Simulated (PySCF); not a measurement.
C2H6BFN2, SMILES C=C(F)B(N)N. Atoms are numbered in the order given.

```xyz
12

C      1.8918     0.6211    -0.0474
C      0.7901    -0.1292     0.1361
F      0.9573    -1.3863     0.6551
B     -0.7297     0.2244    -0.1666
N     -1.6763    -0.7912     0.1234
N     -1.0788     1.4953    -0.6978
H      1.8087     1.6355    -0.4623
H      2.8942     0.2453     0.2088
H     -1.3665    -1.6839     0.5034
H     -2.6817    -0.7155    -0.0150
H     -2.0343     1.7747    -0.9113
H     -0.3930     2.2190    -0.8976
```

Geometry: PBE-D3(BJ)/def2-SVP. The geometry has at least one imaginary mode, so it is a saddle point at that level. This is a generated structure with no PubChem entry under its InChIKey; it may be hypothetical. Other conformers were not sampled.

All values below come from PySCF with PBE/def2-TZVP.

Atomic charges (e):

```tsv
atom	IAO	meta-Löwdin
C1	-0.36	-0.31
C2	0.17	0.19
F3	(withheld)	-0.27
B4	(withheld)	0.12
N5	-0.57	-0.47
N6	-0.58	-0.47
H7	(withheld)	0.12
H8	(withheld)	0.13
H9	0.28	0.25
H10	0.26	0.23
H11	0.27	0.23
H12	0.27	0.24
```

Question: Some entries are withheld; supply them. (Estimate from the structure and the level; the computed values follow.)

Answer: 
- F3, IAO: -0.27
- B4, IAO: 0.22
- H7, IAO: 0.15
- H8, IAO: 0.16

Question: Give the Mayer and Wiberg (Löwdin basis) orders of the bonds. (The exact figures need the calculation; the answer reports its results.)

Answer: 
```tsv
bond	Mayer	Wiberg
C1–C2	1.83	2.05
C2–F3	1.00	1.63
C2–B4	1.01	1.07
B4–N5	1.30	1.77
B4–N6	1.27	1.75
C1–H7	0.94	0.87
C1–H8	0.93	0.88
N5–H9	0.90	0.89
N5–H10	0.92	0.91
N6–H11	0.92	0.90
N6–H12	0.92	0.90
```
